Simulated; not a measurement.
Reactions of `N[SiH2]N[SiH](N)F`.

Calculated with an electronic-structure code (gas phase, PBE0-D4/def2-TZVP geometries, no zero-point term in ΔE). CBS: MP2 limit from def2 TZ/QZ plus the TZ coupled-cluster correction, frozen cores. DFT in def2-TZVPP. Elements past krypton have def2 core potentials. For Ge, Sn outer-core shells are correlated without core-valence functions, which leaves a few kJ/mol of doubt a bond. Scalar relativity is left out up to krypton. Each species was taken in one conformer, which may not be the lowest.

| reaction | CCSD(T)/CBS(def2) (kJ/mol) |
| --- | --- |
| `N[SiH2]N[SiH](N)F` + `O[SiH2]S` → `N[SiH](F)S` + `N[SiH2]N[SiH2]O` | ? |
| `N[SiH2]N[SiH](N)F` + `N[Si](O)(F)F` → `N[SiH2]O[Si](N)(F)F` + `N[SiH](N)F` | -56 |
| `N[SiH2]N[SiH](N)F` + `N[SiH](O)[SnH3]` → `N[SiH2][SnH3]` + `N[Si@H](O)N[Si@@H](N)F` | -21 |
| `N[SiH2]N[SiH](N)F` + `[NH2][GeH2][O][SiH](N)F` → `N[Si@@H](F)O[Si@@H](N)F` + `N[SiH2][NH][GeH2][NH2]` | -13 |
| `N[SiH2]N[SiH](N)F` + `N[SiH](F)[Si](N)(O)O` → `N[SiH2][Si](N)(O)O` + `N[Si@H](F)N[Si@H](N)F` | -8 |
| `N[SiH2]N[SiH](N)F` + `N[Si@H](O)O[Si@@H](N)O` → `N[Si@H](F)O[Si@@H](N)O` + `N[SiH2]N[SiH](N)O` | ? |
| `N[SiH2]N[SiH](N)F` + CH₃NH₂ → `CN[SiH2]N` + `N[SiH](N)F` | ? |
| `N[SiH2]N[SiH](N)F` + `[OH][AlH][SiH2]O` → `N[SiH2]N[SiH](N)O` + `O[SiH2][AlH][F]` | -11 |
| `N[SiH2]N[SiH](N)F` + `N[Si@H](F)S[Si@@H](N)O` → `N[Si@@H](F)S[Si@@H](N)F` + `N[SiH2]N[SiH](N)O` | 4 |
| `N[SiH2]N[SiH](N)F` + `F[C@H]1C[Si@@H]1Cl` → `N[Si@H](F)N[Si@@H](N)Cl` + `FC1C[SiH2]1` | -23 |

Fill in the missing values. (An estimate is asked.)

The program gave: `N[SiH2]N[SiH](N)F` + `O[SiH2]S` → `N[SiH](F)S` + `N[SiH2]N[SiH2]O`: +9.4 kJ/mol; `N[SiH2]N[SiH](N)F` + `N[Si@H](O)O[Si@@H](N)O` → `N[Si@H](F)O[Si@@H](N)O` + `N[SiH2]N[SiH](N)O`: -4.3 kJ/mol; `N[SiH2]N[SiH](N)F` + CH₃NH₂ → `CN[SiH2]N` + `N[SiH](N)F`: +10.3 kJ/mol.

Largest T1 diagnostic: 0.013, for `[OH][AlH][SiH2]O`.

Wall times of runs on species here (7 to 15 atoms): PBE0-D4/def2-TZVPP single point (28 runs), 1.1 to 19 s each on 2 to 4 threads, plus one NVIDIA H100 GPU for 14 of the runs; PBE0-D4/def2-TZVP vibrational analysis (11 runs), 25 s to 3.3 min each on 2 to 4 threads, plus one NVIDIA H100 GPU for one of the runs. They ran on various AMD EPYC, Arm Neoverse and Intel Xeon processors (where recorded). Some hosts and some GPUs were shared, so the times are rough. The program was a development build.
